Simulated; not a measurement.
[Cu(CN)4]- (CuC4N4⁻), relaxed as a singlet with RKS r2SCAN-D4/def2-SVPD, starting from the GFN2-xTB geometry. Force threshold 0.02 eV/Å.

The relaxation made no stability test and no search for a lower SCF solution.

Start:

Cartesian coordinates in Å:
```
Cu 0.001 0.000 0.001
C -0.440 1.752 0.302
N -0.718 2.849 0.491
C -1.665 -0.512 0.561
N -2.708 -0.838 0.913
C 0.439 -1.751 -0.304
N 0.712 -2.849 -0.498
C 1.667 0.513 -0.559
N 2.713 0.836 -0.906
```

| step | energy (eV) | largest force component (eV/Å) | SCF passes |
| --- | --- | --- | --- |
| 1 | -54729.3072 | 2.390 | 23 |
| 2 | -54729.4518 | 0.602 | 21 |
| 3 | -54729.4706 | 0.484 | 22 |
| 4 | -54729.4767 | 0.005 | 23 |

Force components are those of the run's own axes.

End:

Cartesian coordinates in Å:
```
Cu 0.000 0.000 0.000
C -0.450 1.798 0.311
N -0.732 2.914 0.503
C -1.710 -0.528 0.575
N -2.770 -0.857 0.932
C 0.450 -1.798 -0.312
N 0.729 -2.914 -0.507
C 1.711 0.528 -0.574
N 2.773 0.856 -0.928
```

By distances, no bond broke or formed. The bond that changes most is Cu1–C8, from 1.83 to 1.88 Å (atoms count from 1).

No frequencies were taken in this run, so the end may be a saddle point.

Hardware: 4 threads of Intel Xeon 6975P-C on a shared host. Wall time 8 s.
